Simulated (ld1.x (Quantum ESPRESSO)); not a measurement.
**Plane-wave convergence, TM potential for K (Z = 19)**

```
Element                 : potassium (K)
Generator               : ld1.x (Quantum ESPRESSO) 7.5
Type                    : norm-conserving Troullier–Martins (Kleinman–Bylander form)
Functional              : PW91
Relativity              : fully relativistic
Frozen core             : [Ne]
Valence charge          : 9
Reference configuration : 3s2 3p6 4s1 4p0
Partial waves           : 3s (bound): rc 1.25 bohr; 3p (bound): rc 1.75 bohr; 3d channel at 0.5 Ry: rc 1.65 bohr
Local potential         : the d channel
Core correction         : Bessel-smoothed model core inside 1.10 bohr
```

Open shells are filled in proportion to 2j + 1 (rel_dist='average').

Occupied shells without a wave of their own: 4s. They enter only through the test configuration that unscreens the potential, and ld1.x also counts them in the model core charge.

The pseudo-atom Hamiltonian at the reference potential is diagonalised in spherical Bessel functions j_l(qr) that vanish at 20 bohr, with q² up to the cutoff. All-electron valence levels (Ry): 3s -2.6013, 4s -0.1711, 3p1/2 -1.4008, 4p1/2 -0.0615, 3p3/2 -1.3811, 4p3/2 -0.0609.

Q: How do the lowest levels (Ry) of each channel move with the cutoff, and are there ghosts?

A:

```tsv
cutoff (Ry)	s #1	s #2	p1/2 #1	p1/2 #2	p1/2 #3	p3/2 #1	p3/2 #2	d3/2 #1	d5/2 #1	f #1	Σ f·Δε (mRy)
8	-2.4141	-0.1663	-1.0890	-0.0509	0.0589	-1.0804	-0.0507	0.0161	0.0161	0.0825	2207.7
15	-2.4589	-0.1673	-1.3661	-0.0599	0.0512	-1.3488	-0.0594	0.0150	0.0150	0.0825	489.2
21	-2.5316	-0.1696	-1.3959	-0.0609	0.0504	-1.3767	-0.0604	0.0138	0.0138	0.0825	170.3
35	-2.5892	-0.1711	-1.4008	-0.0611	0.0502	-1.3811	-0.0606	0.0112	0.0112	0.0825	26.3
50	-2.5928	-0.1713	-1.4009	-0.0611	0.0502	-1.3812	-0.0606	0.0096	0.0096	0.0825	18.1
70	-2.5979	-0.1718	-1.4010	-0.0611	0.0502	-1.3813	-0.0606	0.0094	0.0094	0.0825	7.3
90	-2.6008	-0.1719	-1.4010	-0.0611	0.0502	-1.3813	-0.0606	0.0094	0.0094	0.0825	1.3
120	-2.6010	-0.1719	-1.4010	-0.0611	0.0502	-1.3813	-0.0606	0.0094	0.0094	0.0825	0.8
400	-2.6014	-0.1720	-1.4010	-0.0611	0.0502	-1.3813	-0.0606	0.0094	0.0094	0.0825	0.0
```

Result: no extra level below or beside the all-electron valence levels (s, p1/2, p3/2, d3/2, d5/2, f tested); 10 mRy is reached at 70 Ry and 1 mRy at 100 Ry.

ld1.x takes every shell without a wave as core, so the model core holds the 4s electrons as well and exchange and correlation see them twice. This cancels in the reference configuration, but the file is broken for other ones, and its errors say nothing about a proper core correction.

Run time: the run behind this needed 1 s of wall time on one thread (processor not recorded).
